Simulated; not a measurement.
The numbers below are computed, except where a source is named.
Isoelectronic series with 5 electrons, each ion in its NIST ground configuration. Level of theory: Dirac Kohn-Sham, LDA (Slater exchange, Perdew-Wang correlation), spin-unpolarised, spherical densities, finite nucleus; open shells fill j = l - 1/2 first; Fermi nuclear charge, rms radius of each element as measured or else 0.836 A^(1/3) + 0.57 fm (a radial shooting solver on a logarithmic mesh with Libxc functionals). Total energies (hartree) and mean radii <r> (bohr) (* marks an orbital that is empty in some or all of the ions):

\begin{tabular}{lrrrrrr}
ion & configuration & E (hartree) & 2p3/2* & 2p1/2 & 2s1/2 & 1s1/2 \\ \hline
B & [He] 2s2 2p1 & -24.35070 & 2.290 & 2.289 & 1.965 & 0.3322 \\
Ne5+ & [He] 2s2 2p1 & -115.40913 & 0.6669 & 0.6658 & 0.7368 & 0.1580 \\
P10+ & [He] 2s2 2p1 & -275.76208 & 0.3981 & 0.3966 & 0.4545 & 0.1033 \\
Ca15+ & [He] 2s2 2p1 & -506.10232 & 0.2841 & 0.2822 & 0.3280 & 0.07656 \\
Mn20+ & [He] 2s2 2p1 & -807.45923 & 0.2209 & 0.2185 & 0.2561 & 0.06068 \\
Zn25+ & [He] 2s2 2p1 & -1181.20357 & 0.1806 & 0.1777 & 0.2095 & 0.05013 \\
Br30+ & [He] 2s2 2p1 & -1629.07725 & 0.1526 & 0.1493 & 0.1768 & 0.04260 \\
Zr35+ & [He] 2s2 2p1 & -2153.23599 & 0.1321 & 0.1283 & 0.1525 & 0.03695 \\
Rh40+ & [He] 2s2 2p1 & -2756.29382 & 0.1163 & 0.1121 & 0.1337 & 0.03253 \\
Sn45+ & [He] 2s2 2p1 & -3441.40266 & 0.1039 & 0.09911 & 0.1186 & 0.02897 \\
Cs50+ & [He] 2s2 2p1 & -4212.3261 & 0.09375 & 0.08849 & 0.1063 & 0.02603 \\
Nd55+ & [He] 2s2 2p1 & -5073.5625 & 0.08536 & 0.07960 & 0.09592 & 0.02356 \\
Tb60+ & [He] 2s2 2p1 & -6030.4591 & 0.07830 & 0.07200 & 0.08709 & 0.02145 \\
Yb65+ & [He] 2s2 2p1 & -7089.3750 & 0.07226 & 0.06542 & 0.07945 & 0.01961 \\
Re70+ & [He] 2s2 2p1 & -8258.1571 & 0.06703 & 0.05963 & 0.07274 & 0.01800 \\
Hg75+ & [He] 2s2 2p1 & -9546.0349 & 0.06246 & 0.05447 & 0.06679 & 0.01655 \\
At80+ & [He] 2s2 2p1 & -10964.4394 & 0.05842 & 0.04983 & 0.06143 & 0.01526 \\
Th85+ & [He] 2s2 2p1 & -12526.7659 & 0.05483 & 0.04560 & 0.05658 & 0.01407 \\
Am90+ & [He] 2s2 2p1 & -14251.0517 & 0.05161 & 0.04171 & 0.05214 & 0.01299 \\
Fm95+ & [He] 2s2 2p1 & -16160.0533 & 0.04870 & 0.03808 & 0.04802 & 0.01198 \\
Db100+ & [He] 2s2 2p1 & -18280.3717 & 0.04607 & 0.03468 & 0.04419 & 0.01104 \\
Ds105+ & [He] 2s2 2p1 & -20648.4415 & 0.04366 & 0.03145 & 0.04060 & 0.01015 \\
\end{tabular}

Time and hardware: 22 timed runs behind this needed 0.05 to 5.3 s of wall time each (median 0.06 s), on one thread of Arm Neoverse N1. The hosts were shared with other jobs.
